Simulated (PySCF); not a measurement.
Members of one family of related compounds. Level of theory: TDDFT CAM-B3LYP/def2-SVPD, vertical, gas phase, core orbitals frozen in the response in PySCF. Geometries: PBE0-D3(BJ)/def2-SVP; one conformer of each isolated species. Triplets are in the Tamm–Dancoff approximation. 'Strongest' means the level of largest summed f among the lowest 15 singlets; it needn't be the same kind of state in each. Atoms past krypton carry core potentials; spin–orbit coupling is left out.

Question: Rank by computed LUMO energy, highest first.
A. Cu(IH)Me (`[CH3][Cu]<-[c-]1[nH]cc[nH+]1`)
B. Cu(IH)(OMe) (`C[O][Cu]<-[c-]1[nH]cc[nH+]1`)
C. Cu(IH)I (`[I][Cu]<-[c-]1[nH]cc[nH+]1`)
D. Cu(IH)(CF3) (`F[C](F)(F)[Cu]<-[c-]1[nH]cc[nH+]1`)

Answer: A (0.61 eV), B (0.44 eV), C (0.24 eV), D (0.11 eV).

```csv
SMILES,LUMO (eV),first f ≥ 0.01 (nm),f (strongest),HOMO (eV),T1 (eV),gap (eV),S1 mainly
[CH3][Cu]<-[c-]1[nH]cc[nH+]1,0.61,308,0.16,-6.47,3.70,7.08,H→L+1 (89%)
C[O][Cu]<-[c-]1[nH]cc[nH+]1,0.44,299,0.15,-6.50,3.80,6.94,H→L+1 (79%)
[I][Cu]<-[c-]1[nH]cc[nH+]1,0.24,261,0.16,-7.00,4.35,7.24,H-1→L (85%)
F[C](F)(F)[Cu]<-[c-]1[nH]cc[nH+]1,0.11,280,0.12,-7.54,4.02,7.65,H→L (86%)
```

H and L stand for HOMO and LUMO.

- `[CH3][Cu]<-[c-]1[nH]cc[nH+]1`: for S1 the Löwdin share of copper is 38% in HOMO and 29% in LUMO+1.
- `C[O][Cu]<-[c-]1[nH]cc[nH+]1`: for S1 the Löwdin share of copper is 15% in HOMO and 28% in LUMO+1.
- `[I][Cu]<-[c-]1[nH]cc[nH+]1`: for S1 the Löwdin share of copper is 11% in HOMO-1 and 24% in LUMO.
- `F[C](F)(F)[Cu]<-[c-]1[nH]cc[nH+]1`: for S1 the Löwdin share of copper is 43% in HOMO and 29% in LUMO.

Cost: 4 timed runs behind this (TDDFT CAM-B3LYP/def2-SVPD; inputs of 11 to 15 atoms) took 2.1 to 9.1 min of wall time each, on one thread of Arm Neoverse V1 or Intel Xeon at 2.5 GHz. The hosts were shared, so the times are rough.
